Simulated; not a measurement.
Relative stability

Two relaxed structures of CH$_{3}$S$_{2}$Si (charge +1), closed shell (PBE0-D4/def2-TZVP; forces vanish, vibrations not checked).

A:

S1  (-1.132, -1.550, -0.755)
C2  (-0.073, -1.120, 0.369)
Si3  (0.533, 0.638, 0.393)
S4  (-0.201, 1.883, -1.018)
H5  (0.301, -1.823, 1.116)
H6  (1.504, 1.160, 1.371)
H7  (-0.932, 0.813, -1.477)
(Å)

B:

```xyz
7
angstrom
S 0.3340 3.9899 -0.8099
C -0.0540 -0.6865 -0.0013
Si 0.4873 0.9180 0.3569
S -0.2395 2.2125 -1.1662
H 0.1735 -1.5523 0.6148
H 1.2964 1.4880 1.4446
H -0.6583 -0.8847 -0.8824
```

Program: an electronic-structure code. Basis: def2-TZVPP. Cores are frozen in the correlated methods. B3LYP uses VWN-RPA correlation.

(1) Which structure is lower at CCSD(T), and by how much? (Judge from chemistry; the value comes from the calculation.)

The T1 diagnostic stays at or below 0.026. The T1 diagnostic is large here, which may signal multireference character or strong orbital relaxation, so CCSD(T) is less sure. The restricted Hartree–Fock reference is unstable towards an unrestricted one at one or more of these structures. A large double-excitation amplitude points to some diradical character; no triplet was computed.

Answers

(1) By the calculation: A, by 141.9 kJ/mol (electronic energy, against the other). By their contacts, A is CH₃S₂Si ([S][CH][SiH][SH]), total charge +1 and B is CH₃S₂Si ([CH2][SiH][S][S]), total charge +1.

All methods give the same order:

| method | E(B) − E(A) (kJ/mol) |
| --- | --- |
| PBE-D4 | 108.2 |
| r2SCAN-D4 | 116.8 |
| PBE0-D4 | 140.0 |
| B3LYP-D4 | 128.6 |
| wB97M-V | 171.5 |
| HF | 210.7 |
| MP2 | 151.7 |
| CCSD | 166.5 |
| CCSD(T) | 141.9 |

Labels in which every atom is bracketed show which atoms are joined, not bond orders.

For scale, one of the runs: CCSD(T)/def2-TZVPP, 199 basis functions, launched by `dft run in.yaml --threads 2 --pin off --events-out ev --progress --plain --max-ram 4352MiB`. Time: 71 s of wall clock on 2 CPU threads of an Arm Neoverse V1; the host was shared. Peak host memory: 2.1 GiB.
